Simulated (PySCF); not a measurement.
## Assignment exercise: C$_{6}$H$_{7}$F$_{3}$Zr

Bonds: Zr1-C2, Zr1-C4, Zr1-C5, Zr1-C6, Zr1-C7, Zr1-F15, Zr1-F16, Zr1-F17, C2-C3, C2-C4, C2-C7, C4-C5, C5-C6, C6-C7. C3 carries H8, H9, H10; C4 carries H11; C5 carries H12; C6 carries H13; C7 carries H14.

Single conformer, scalar relativity only through the core potential, averaged over atoms made equivalent by symmetry, fast rotation or ring inversion, in vacuum. Shieldings: GIAO PBE0/pcSseg-1 (def2-TZVP on Zr); PBE0-D3(BJ)/def2-SVP geometry; PySCF 2.14.0 with density-fitted response routines.

Referencing at the same level of theory: TMS for ¹³C, ¹H.

**Question.** Assign these signals to the numbered atoms. ¹³C{¹H} NMR (computed): δ 132.2, 122.5, 119.8, 15.4.

**Answer.** 
132.2 → C2, carbon bonded to 3 C, Zr
122.5 → C4/C7, carbon bonded to 2 C, Zr, H
119.8 → C5/C6, carbon bonded to 2 C, Zr, H
15.4 → C3, carbon bonded to C, 3 H

**Question.** Assign these signals to the numbered atoms. ¹H NMR (300 MHz, computed): δ 6.46 (m, 2H), 6.45 (m, 2H), 2.40 (s, 3H).

**Answer.** 
6.46 → H12/H13, hydrogen on a carbon bonded to 2 C, Zr
6.45 → H11/H14, hydrogen on a carbon bonded to 2 C, Zr
2.40 → H8/H9/H10, hydrogen on a carbon bonded to C

H12/H13 and H11/H14 lie closer than the usual error of such a calculation, so a measured spectrum could show them in the other order.

Zr is described by an effective core potential, so it has no shielding of its own here; spin–orbit effects on the atoms bonded to it, which can be large, are absent, and the values of these neighbours are rough. Splittings by ¹⁹F in the carbon and heteronuclear signals aren't shown, as no couplings were computed. Shifts are as computed, not scaled to solution data. Of 1309 compounds with measured shifts, 239 miss one by over three times the rms of a fit or turn the order of signals round; such compounds aren't used in these exercises. The averaged F atoms aren't alike in the static structure (σ from 48 to 63 ppm); the average presumes fast exchange among these sites. Multiplicities follow the n + 1 count of equivalent neighbours, as no J values were calculated; m marks all less simple cases, F and P coupling included.

Run time: the PBE0/pcSseg-1 Zr:def2-TZVP NMR shielding run behind this (17 atoms in its input) took 2 min of wall time on one thread of Arm Neoverse N1, with a peak memory of 1.4 GiB. The host was shared, so the time is rough.
